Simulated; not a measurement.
`[F][SnH2][GeH3]` + `NC(=O)S` → `O=C(S)[NH][GeH3]` + `[F][SnH3]` at 400 K and 1 bar (cleavage of the Ge–Sn bond).

Computed with an electronic-structure code on PBE0-D4/def2-TZVP structures; ΔE is electronic, products minus reactants. CBS: MP2 limit from def2 TZ/QZ plus the TZ coupled-cluster correction, frozen cores. def2 core potentials past Kr. For Ge, Sn outer-core shells are correlated without core-valence functions, which leaves a few kJ/mol of doubt a bond. Scalar relativity is left out up to krypton. Each species was taken in one conformer, which may not be the lowest.

```tsv
species	CCSD(T)/CBS energy (Eh)	H − E (kJ/mol)	S (J/(mol·K))
`[F][SnH2][GeH3]`	-2392.95632	132.5	386.6
`NC(=O)S`	-567.51398	143.7	320.6
`O=C(S)[NH][GeH3]`	-2644.83638	190.0	394.9
`[F][SnH3]`	-315.62493	76.6	283.1
```

H − E and S are ideal-gas, rigid-rotor, harmonic terms from PBE0-D4/def2-TZVP, for one conformer and one mirror image of each species. 1 Eh = 2625.50 kJ/mol, R = 8.31446 J/(mol·K).

By hand: ΔE, ΔH, ΔS and ΔG.

ΔE = (-2644.83638) + (-315.62493) − (-2392.95632) − (-567.51398) = 0.00899 Eh = 23.6 kJ/mol. Δ(H − E) = 190.0 + 76.6 − 132.5 − 143.7 = -9.6, so ΔH = 14.0 kJ/mol. ΔS = 394.9 + 283.1 − 386.6 − 320.6 = -29.2 J/(mol·K). ΔG = 14.0 − 400 × (-29.2)/1000 = 25.7 kJ/mol.

By hand: the equilibrium constant, and the temperature at which ΔG would vanish if ΔH and ΔS stayed fixed.

log₁₀ K = −ΔG/(RT ln 10) = -3.4. ΔH and −TΔS have one sign here, so there is no such temperature.

TΔS isn't small against ΔH here. A doubt of 5 kJ/mol in ΔE shifts log₁₀ K by 0.7 here. Other conformers and mirror images would add mixing entropy, several J/(mol·K) or more a flexible species. Modes under 60 cm⁻¹, often nearly free rotors, make the harmonic entropy too high. These are equilibria of isolated gas molecules and say nothing of rates. Largest T1 diagnostic: 0.015 (customary marks: 0.02 for closed shells, 0.045 for open ones).

Wall-clock times of runs on species here (5 to 10 atoms): PBE0-D4/def2-TZVP relaxation (4 runs), 4.6 to 35 s each; PBE0-D4/def2-TZVP vibrational analysis (4 runs), 22 s to 3.6 min each. They ran on 2 to 4 threads of various Arm Neoverse and Intel Xeon processors (where recorded). Some hosts were shared, so the times are rough. The program was a development build.
